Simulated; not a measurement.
A set of 12 reactions (redistribution), with CCSD(T)/CBS values in kJ/mol:

| reaction | ΔE |
| --- | --- |
| `[CH3][Al]([CH3])[CH2]O` + `[BH2][GaH][CH3]` → `[CH3][AlH][CH3]` + `[CH3][GaH][BH]CO` | -43.4 |
| `C[SiH]1NP1` + `BNC=C` → `N1[SiH2]P1` + `BNC(=C)C` | 37.0 |
| `[CH3][SnH]([OH])[OH]` + `O[Si](O)(F)F` → `[OH][SnH]([OH])[OH]` + `C[Si](O)(F)F` | 61.2 |
| `FCBCl` + `[CH3][GaH][O]CO` → `OCBCl` + `[CH3][GaH][O]CF` | -4.2 |
| `N[SiH2]BF` + `C[SiH2]OB[SiH3]` → `C[SiH2]O[SiH2]N` + `FBB[SiH3]` | -13.4 |
| `N[SiH2]BF` + `[SiH3][SiH2][S][GeH3]` → `FB[SiH2][SiH3]` + `N[SiH2][S][GeH3]` | -22.8 |
| `N[SiH2]BF` + `[SiH3][S][GeH3]` → `N[SiH2][S][GeH3]` + `FB[SiH3]` | -17.6 |
| `[CH3][Al]([NH2])[AlH2]` + `CO[SiH2]N` → `[CH3][Al]([NH2])[NH2]` + `CO[SiH2][AlH2]` | -11.8 |
| `[F][In]([F])[F]` + `[SiH3]O[SiH2]O[SiH3]` → `[F][In]([F])[O][SiH3]` + `F[SiH2]O[SiH3]` | -21.8 |
| `[CH3][GaH][Se]C` + `C=C(N)BF` → `C=[C](N)[GaH][CH3]` + `C[Se]BF` | 70.9 |
| `[NH2][Mo]([NH2])(=[O])=[O]` + `CC[O][InH2]` → `[CH3][Mo]([NH2])(=[O])=[O]` + `NC[O][InH2]` | 66.8 |
| `[NH2][Mo](=[O])([F])=[S]` + `[NH]=[V]([NH2])([NH2])[Cl]` → `[NH2][Mo](=[O])(=[S])[Cl]` + `[NH]=[V]([NH2])([NH2])[F]` | -9.1 |

Computed with an electronic-structure code on PBE0-D4/def2-TZVP structures; ΔE is electronic, products minus reactants. CCSD(T)/CBS adds triple-zeta CCSD(T) − MP2 to the extrapolated MP2 energy (def2 sets, frozen cores). This one scheme is used for every species. Functionals use def2-TZVPP. B3LYP here is the variant with VWN-RPA as its local correlation; programs differ in this. Elements past krypton have def2 core potentials. For Ga, Ge, In, Mo, Se, Sn, V outer-core shells are correlated without core-valence functions, which leaves a few kJ/mol of doubt a bond. Scalar relativity is left out up to krypton. One conformer a species, not always the lowest. Close contacts that the SMILES don't draw, and that count in the energies: O···Ga 2.46 Å in `[CH3][GaH][BH]CO`; O···Ga 2.20 Å in `[CH3][GaH][O]CO`.

Give the mean, mean absolute and largest difference (level minus CCSD(T)/CBS, kJ/mol) for: PBE-D4, B3LYP-D4, ωB97X-V, ωB97M-V, PBE, r2SCAN, PBE0, B3LYP, MP2/def2-TZVPP, SCS-MP2/def2-TZVPP, CCSD(T)/def2-TZVPP, MP2/def2-QZVPP, MP2/CBS(def2), CCSD/CBS(def2). (An estimate is asked.)

The calculation gave: 
```
             level  mean  mean absolute  largest
            PBE-D4   0.4            3.9     12.7
          B3LYP-D4   1.1            3.4     10.2
           ωB97X-V   0.7            2.3      7.6
           ωB97M-V   0.2            2.0      6.6
               PBE   0.2            4.1     13.2
            r2SCAN   0.1            3.0      6.0
              PBE0   0.7            2.6      6.4
             B3LYP   0.8            3.4     -7.4
    MP2/def2-TZVPP   0.6            2.6      8.4
SCS-MP2/def2-TZVPP   0.9            1.9      7.3
CCSD(T)/def2-TZVPP   0.3            1.7      4.0
    MP2/def2-QZVPP   0.4            2.3      7.8
     MP2/CBS(def2)   0.3            2.3      7.6
    CCSD/CBS(def2)   0.0            1.2     -3.5
```

The largest T1 diagnostic in the set is 0.031, for `[NH]=[V]([NH2])([NH2])[Cl]` (customary mark 0.02).

CCSD(T)/CBS is a level of theory with its own doubt, and the functionals carry their triple-zeta basis error, so these figures describe this set and don't rank the functionals.

Wall-clock times of runs on species here (4 to 14 atoms): PBE-D4/def2-TZVPP single point (45 runs), 0.95 to 10 s each on 2 to 4 threads, plus one NVIDIA H100 GPU for 2 of the runs; B3LYP-D4/def2-TZVPP single point (45 runs), 1.4 to 15 s each on 2 to 4 threads, plus one NVIDIA H100 GPU for 2 of the runs; B97M-V/def2-TZVPP single point (37 runs), 2.5 to 25 s each on 2 to 4 threads; CCSD(T)/def2-QZVPP single point (2 runs), 20 s each on one NVIDIA H100 GPU, with 2 threads; PBE0-D4/def2-TZVP relaxation (45 runs), 7.5 s to 3.9 min each on 2 to 4 threads, plus one NVIDIA H100 GPU for 3 of the runs; CCSD(T)/def2-TZVPP single point (45 runs), 3.6 s to 12 min each on 2 to 4 threads, plus one NVIDIA H100 GPU for 5 of the runs. They ran on various AMD EPYC, Arm Neoverse and Intel Xeon processors (where recorded). Some hosts and some GPUs were shared with other jobs. The program was a development build.
